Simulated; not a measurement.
`[CH3][Zn][Br]` + `B[Te]C` → `[CH3][Zn][Te]C` + `BBr`  (redistribution)

Calculated with an electronic-structure code (gas phase, PBE0-D4/def2-TZVP geometries, no zero-point term in ΔE). CBS: MP2 limit from def2 TZ/QZ plus the TZ coupled-cluster correction, frozen cores. Functionals use def2-TZVPP. Elements past krypton have def2 core potentials. For Br, Te outer-core shells are correlated without core-valence functions, which leaves a few kJ/mol of doubt a bond. Scalar relativity is left out up to krypton. Each species was taken in one conformer, which may not be the lowest.

`[CH3][Zn][Br]`:

Cartesian coordinates in Å:
```
C -0.097 0.814 -0.120
Zn 0.129 -1.081 0.160
Br 0.394 -3.289 0.486
H -1.061 1.142 0.275
H -0.060 1.046 -1.186
H 0.695 1.369 0.386
```

`B[Te]C`:

```xyz
8

B     0.940   -1.423   -0.566
Te    1.272    0.564   -0.029
C    -0.738    1.132    0.448
H    -0.166   -1.869   -0.527
H     1.887   -2.064   -0.901
H    -0.780    1.445    1.489
H    -1.375    0.265    0.287
H    -1.039    1.951   -0.201
```

`[CH3][Zn][Te]C`:

```xyz
10

C     0.919   -2.118   -1.187
Zn   -0.100   -0.478   -0.947
Te   -1.408    1.619   -0.648
C    -0.759    2.013    1.377
H     1.987   -1.902   -1.259
H     0.757   -2.797   -0.347
H     0.608   -2.626   -2.103
H    -1.257    2.933    1.676
H    -1.064    1.202    2.034
H     0.318    2.153    1.406
```

`BBr`:

```xyz
4

B     0.033    0.126   -0.146
Br   -0.286   -1.094    1.264
H     0.682   -0.249   -1.068
H    -0.429    1.217   -0.051
```

```
         species  CAM-B3LYP energy (Eh)
 `[CH3][Zn][Br]`            -4393.75437
        `B[Te]C`             -333.95357
`[CH3][Zn][Te]C`            -2127.36213
           `BBr`            -2600.32952
```

(1) Work out ΔE.

Largest T1 diagnostic among the species: 0.015.

Answers

(1) ΔE = (-2127.36213) + (-2600.32952) − (-4393.75437) − (-333.95357) = 0.01629 Eh = +42.8 kJ/mol. CCSD(T)/CBS gives +43.9 kJ/mol.

Leaving LDA and LC-ωPBE aside and taking each functional with its dispersion term where it has one, the values, not all of them listed here, spread over 11.1 kJ/mol, from BLYP-D4 to B97M-V. LDA lies +4.3 kJ/mol from PBE without D4. At CCSD(T), def2-SVP lies −5.7 kJ/mol from the extrapolated value and def2-TZVPP +2.3 kJ/mol.

Wall-clock times of runs on species here (4 to 10 atoms): BLYP-D4/def2-TZVPP single point (4 runs), 1.2 to 1.6 s each on 2 to 4 threads; CCSD(T)/def2-SVP single point (2 runs), 0.95 to 2.4 s each on 2 threads; PBE0-D4/def2-TZVPP single point (4 runs), 1.4 to 2.7 s each on 2 to 4 threads; B97M-V/def2-TZVPP single point (4 runs), 4.4 to 6.5 s each on 2 to 4 threads; CCSD(T)/def2-TZVPP single point (2 runs), 4.1 to 27 s each on 2 threads; PBE0-D4/def2-TZVP vibrational analysis (4 runs), 18 s to 2.1 min each on 2 to 4 threads. They ran on various Arm Neoverse and Intel Xeon processors (where recorded). Some hosts were shared, so the times are rough. The program was a development build.
